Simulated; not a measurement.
Relaxation of Na(C5H4Me) (C₆H₇Na) with RKS PBE-D4/def2-SVP.

```sh
$ dft run in.yaml --threads 4 --pin off --events-out ev --progress --plain --max-ram 8704MiB
```

```yaml
crystal:
  periodic: [false, false, false]
  atoms:
    - {symbol: Na, position_ang: [-0.640400, -0.302820, -2.018650]}
    - {symbol: C, position_ang: [0.461200, 0.198350, 0.129780]}
    - {symbol: C, position_ang: [1.839960, 0.783860, 0.189820]}
    - {symbol: C, position_ang: [-0.735260, 0.917330, 0.078660]}
    - {symbol: C, position_ang: [-1.800870, 0.005630, 0.025130]}
    - {symbol: C, position_ang: [-1.246790, -1.298450, 0.048010]}
    - {symbol: C, position_ang: [0.147880, -1.163160, 0.113180]}
    - {symbol: H, position_ang: [2.567190, 0.128080, -0.292850]}
    - {symbol: H, position_ang: [2.160920, 0.921880, 1.225420]}
    - {symbol: H, position_ang: [1.872720, 1.761250, -0.295850]}
    - {symbol: H, position_ang: [-0.833450, 1.992590, 0.167210]}
    - {symbol: H, position_ang: [-2.844280, 0.242750, 0.182240]}
    - {symbol: H, position_ang: [-1.802530, -2.210930, 0.218910]}
    - {symbol: H, position_ang: [0.853710, -1.976370, 0.229010]}
basis:
  gaussian: {orbitals: def2-SVP}
hamiltonian: {xc: pbe, dispersion: d4}
scf: {lower_state_search: "off"}
output: {orbitals: {seedname: orbitals}}
relax: {f_tol: 0.02, max_steps: 100}
```

Hardware: 4 threads of Arm Neoverse N1 on a shared host. Wall time 17 s.

Positions (Å) and forces (eV/Å) at steps 1, 2, 3, 4, 5, 6, 7, 8 of 8:

```xyz
14
step=1 energy=-10734.7543 eV
Na   -0.640   -0.303   -2.019    0.075    0.016   -0.813
C     0.461    0.198    0.130    1.460    0.609   -0.138
C     1.840    0.784    0.190   -0.459   -0.182    0.059
C    -0.735    0.917    0.079   -0.370    0.925    0.100
C    -1.801    0.006    0.025   -0.703   -0.370    0.466
C    -1.247   -1.298    0.048   -0.778   -0.254    0.442
C     0.148   -1.163    0.113    0.425   -0.880    0.123
H     2.567    0.128   -0.293    0.486   -0.282   -0.234
H     2.161    0.922    1.225    0.298    0.128    0.583
H     1.873    1.761   -0.296    0.134    0.537   -0.231
H    -0.833    1.993    0.167   -0.009    0.618   -0.053
H    -2.844    0.243    0.182   -0.662    0.154   -0.144
H    -1.803   -2.211    0.219   -0.340   -0.568   -0.129
H     0.854   -1.976    0.229    0.442   -0.451   -0.031
14
step=2 energy=-10734.9564 eV
Na   -0.669   -0.315   -2.039    0.026    0.004   -0.361
C     0.475    0.204    0.128    0.560    0.229   -0.135
C     1.862    0.793    0.199   -0.247   -0.101    0.025
C    -0.745    0.928    0.094   -0.183    0.414    0.031
C    -1.824    0.001    0.083   -0.331   -0.118    0.190
C    -1.267   -1.311    0.105   -0.323   -0.152    0.183
C     0.149   -1.178    0.128    0.183   -0.401    0.035
H     2.609    0.140   -0.285    0.149   -0.084   -0.065
H     2.195    0.936    1.245    0.079    0.034    0.181
H     1.909    1.784   -0.288    0.042    0.163   -0.065
H    -0.840    2.022    0.114    0.011    0.086    0.037
H    -2.893    0.248    0.150   -0.027    0.018   -0.052
H    -1.832   -2.250    0.187   -0.008   -0.032   -0.045
H     0.871   -2.003    0.178    0.070   -0.060    0.040
14
step=3 energy=-10734.9848 eV
Na   -0.689   -0.325   -2.093   -0.005   -0.005   -0.142
C     0.483    0.207    0.090    0.052    0.024    0.119
C     1.868    0.796    0.197   -0.027   -0.012   -0.001
C    -0.749    0.935    0.088   -0.045    0.047   -0.038
C    -1.833   -0.001    0.105    0.008   -0.011    0.058
C    -1.274   -1.315    0.126   -0.003    0.015    0.044
C     0.151   -1.185    0.121    0.005   -0.063   -0.029
H     2.636    0.148   -0.278   -0.011    0.014    0.010
H     2.183    0.932    1.257   -0.014   -0.006   -0.007
H     1.933    1.797   -0.280    0.003   -0.017    0.009
H    -0.842    2.031    0.133    0.012   -0.031   -0.020
H    -2.903    0.249    0.148    0.026    0.000    0.011
H    -1.839   -2.257    0.190    0.016    0.017    0.007
H     0.875   -2.012    0.196   -0.016    0.029   -0.020
14
step=4 energy=-10735.0047 eV
Na   -0.706   -0.333   -2.138   -0.012   -0.005    0.014
C     0.485    0.207    0.087   -0.038   -0.020   -0.141
C     1.867    0.796    0.211    0.023    0.008   -0.042
C    -0.748    0.937    0.067    0.018   -0.040    0.147
C    -1.831    0.000    0.119    0.043   -0.010   -0.083
C    -1.273   -1.314    0.138    0.021    0.037   -0.050
C     0.153   -1.187    0.100   -0.012    0.046    0.125
H     2.642    0.151   -0.257   -0.018    0.014    0.017
H     2.170    0.928    1.275   -0.024   -0.009   -0.025
H     1.938    1.799   -0.262   -0.002   -0.022    0.016
H    -0.840    2.033    0.101    0.006   -0.012    0.017
H    -2.900    0.251    0.180   -0.001    0.001   -0.007
H    -1.836   -2.256    0.215    0.000   -0.003   -0.002
H     0.878   -2.013    0.165   -0.006    0.013    0.013
14
step=5 energy=-10735.0075 eV
Na   -0.703   -0.332   -2.134   -0.009   -0.005   -0.061
C     0.485    0.207    0.086   -0.005    0.000    0.026
C     1.867    0.796    0.204    0.008    0.003   -0.002
C    -0.748    0.936    0.080   -0.003   -0.010    0.009
C    -1.830    0.000    0.111    0.009    0.013    0.014
C    -1.272   -1.314    0.132    0.013   -0.003    0.007
C     0.153   -1.186    0.113   -0.007    0.005    0.013
H     2.640    0.150   -0.265   -0.005    0.004    0.004
H     2.171    0.929    1.267   -0.002   -0.001   -0.004
H     1.936    1.798   -0.270    0.000   -0.006    0.003
H    -0.840    2.032    0.121    0.004   -0.001   -0.004
H    -2.900    0.250    0.166   -0.004    0.002    0.001
H    -1.836   -2.255    0.206   -0.002   -0.005   -0.001
H     0.877   -2.011    0.183    0.002    0.003   -0.004
14
step=6 energy=-10735.0049 eV rejected
Na   -0.710   -0.335   -2.149    0.012    0.009    0.280
C     0.486    0.207    0.085   -0.043   -0.018   -0.021
C     1.867    0.796    0.204    0.008    0.003    0.007
C    -0.747    0.936    0.083    0.000   -0.043   -0.083
C    -1.830    0.000    0.112    0.027    0.012   -0.044
C    -1.272   -1.314    0.132    0.026    0.010   -0.049
C     0.154   -1.185    0.115   -0.028    0.028   -0.081
H     2.641    0.150   -0.263   -0.002   -0.001   -0.001
H     2.169    0.929    1.267    0.004    0.002    0.000
H     1.938    1.798   -0.269   -0.001   -0.001   -0.001
H    -0.838    2.032    0.124    0.001    0.004   -0.006
H    -2.899    0.251    0.167   -0.005    0.001    0.002
H    -1.835   -2.255    0.206   -0.003   -0.004    0.002
H     0.878   -2.011    0.186    0.004   -0.003   -0.006
14
step=7 energy=-10735.0075 eV
Na   -0.707   -0.333   -2.136   -0.001    0.000    0.049
C     0.485    0.207    0.087   -0.002   -0.001   -0.011
C     1.867    0.796    0.204    0.000    0.000    0.000
C    -0.747    0.936    0.080   -0.004   -0.007   -0.008
C    -1.830    0.000    0.112    0.004    0.003   -0.012
C    -1.272   -1.314    0.132    0.004    0.000   -0.009
C     0.153   -1.185    0.113   -0.005    0.002   -0.011
H     2.639    0.150   -0.263    0.001   -0.001    0.000
H     2.171    0.929    1.267    0.001    0.001    0.002
H     1.936    1.798   -0.270    0.000    0.001    0.000
H    -0.839    2.032    0.119    0.002    0.002    0.001
H    -2.899    0.251    0.167   -0.002    0.001   -0.001
H    -1.835   -2.255    0.205    0.000   -0.002    0.000
H     0.878   -2.011    0.181    0.003    0.000    0.000
14
step=8 energy=-10735.0076 eV
Na   -0.707   -0.333   -2.135   -0.003   -0.001    0.006
C     0.485    0.207    0.087    0.005    0.002   -0.003
C     1.867    0.796    0.204   -0.002   -0.001    0.000
C    -0.747    0.936    0.080   -0.004    0.000    0.000
C    -1.830    0.000    0.112   -0.001    0.002   -0.002
C    -1.272   -1.314    0.132    0.000   -0.002   -0.001
C     0.153   -1.185    0.113   -0.001   -0.002   -0.001
H     2.639    0.150   -0.263    0.001   -0.001    0.000
H     2.171    0.929    1.267    0.001    0.001    0.002
H     1.936    1.798   -0.270    0.001    0.002   -0.001
H    -0.839    2.032    0.119    0.002    0.002    0.001
H    -2.899    0.251    0.167   -0.001    0.001   -0.001
H    -1.835   -2.255    0.205    0.000   -0.001    0.000
H     0.878   -2.011    0.181    0.002    0.000    0.000
```
